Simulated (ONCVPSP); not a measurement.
**Transferability test, ONCV potential for Ga (Z = 31)**

```json
{"Element": "gallium (Ga)", "Generator": "ONCVPSP 4.0.1", "Type": "optimised norm-conserving Vanderbilt (ONCV)", "Functional": "BLYP", "Relativity": "scalar-relativistic", "Frozen core": "[Ne]", "Valence charge": "21", "Reference configuration": "3s2 3p6 3d10 4s2 4p1", "Partial waves": "3s+4s: rc 1.15 bohr, ncon 3, nbas 8, qcut 11.1 1/bohr, 3 projectors, debl 0.7 Ha; 3p+4p: rc 1.30 bohr, ncon 5, nbas 9, qcut 9.3 1/bohr, 2 projectors; 3d: rc 0.80 bohr, ncon 5, nbas 9, qcut 20.7 1/bohr, 2 projectors, debl 1.3 Ha", "Local potential": "polynomial inside 0.50 bohr (lpopt 5, dvloc0 2 Ha)", "Core correction": "Teter function, fcfact 3.5, rcfact 1.25"}
```

Energies are relative to the spin-unpolarised reference configuration 3s2 3p6 3d10 4s2 4p1; without spin polarisation the order of configurations can differ from experiment. Not all tests gave a result: 1 of 4 tests not solved or not reliable.

| valence configuration | charge | ΔE all-electron (eV) | error AE − PS (meV) |
| --- | --- | --- | --- |
| 3s2 3p6 3d10 4s2 4p0 | +1 | 5.669 | -0.6 |
| 3s2 3p6 3d10 4s1 4p0 | +2 | 26.908 | -1.8 |
| 3s2 3p6 3d10 4s0 4p3 | 0 | 13.506 | -1.2 |

Run time: the ONCVPSP run behind this took 8.2 s on one thread (processor not recorded).
